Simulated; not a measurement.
`CC(=N)SBO`. Charge 0, multiplicity 1. The geometry is a stationary point of PBE0-D4/def2-TZVP. It is one conformer, not always the lowest.

```xyz
12

C    -0.590   -0.310   -1.445
C     0.613    0.415   -0.946
N     1.429    0.943   -1.748
S     0.902    0.539    0.824
B    -0.431   -0.333    1.688
O    -0.435   -0.379    3.038
H    -0.583   -1.351   -1.118
H    -0.584   -0.267   -2.533
H    -1.507    0.144   -1.063
H     2.204    1.404   -1.274
H    -1.319   -0.877    1.111
H     0.299    0.072    3.466
```

**Question.** What is the dipole moment at r2SCAN/def2-TZVPP? (Best estimate.)

**Answer.** The program gave: 1.32 D, with components (-0.04, -0.06, 1.32) D in this frame, pointing from negative to positive charge.

**Question.** And with PBE, B3LYP, ωB97M-V? (Best estimate.)

**Answer.** The program gave: PBE 1.33 D, B3LYP 1.37 D, ωB97M-V 1.43 D.

**Question.** Give the Mulliken charges with r2SCAN, PBE, B3LYP in def2-TZVPP. (Estimate.)

**Answer.** The program gave:
| atom | r2SCAN | PBE | B3LYP |
| --- | --- | --- | --- |
| C1 | -0.07 | -0.17 | -0.19 |
| C2 | 0.09 | 0.01 | 0.04 |
| N3 | -0.28 | -0.19 | -0.22 |
| S4 | -0.16 | -0.16 | -0.17 |
| B5 | 0.13 | 0.07 | 0.10 |
| O6 | -0.28 | -0.21 | -0.24 |
| H7 | 0.06 | 0.10 | 0.10 |
| H8 | 0.08 | 0.11 | 0.11 |
| H9 | 0.06 | 0.10 | 0.10 |
| H10 | 0.16 | 0.15 | 0.14 |
| H11 | 0.00 | 0.01 | 0.03 |
| H12 | 0.21 | 0.20 | 0.19 |

B3LYP here is the variant with VWN-RPA as its local correlation; programs differ in this.

Wall times of runs on this molecule (12 atoms): PBE0-D4/def2-TZVPP single point, 3.8 s; wB97M-V/def2-TZVPP single point, 15 s; PBE0-D4/def2-TZVP relaxation, 38 s. They ran on 4 threads of Arm Neoverse V1. The hosts were shared, so the times are rough. The program was a development build.
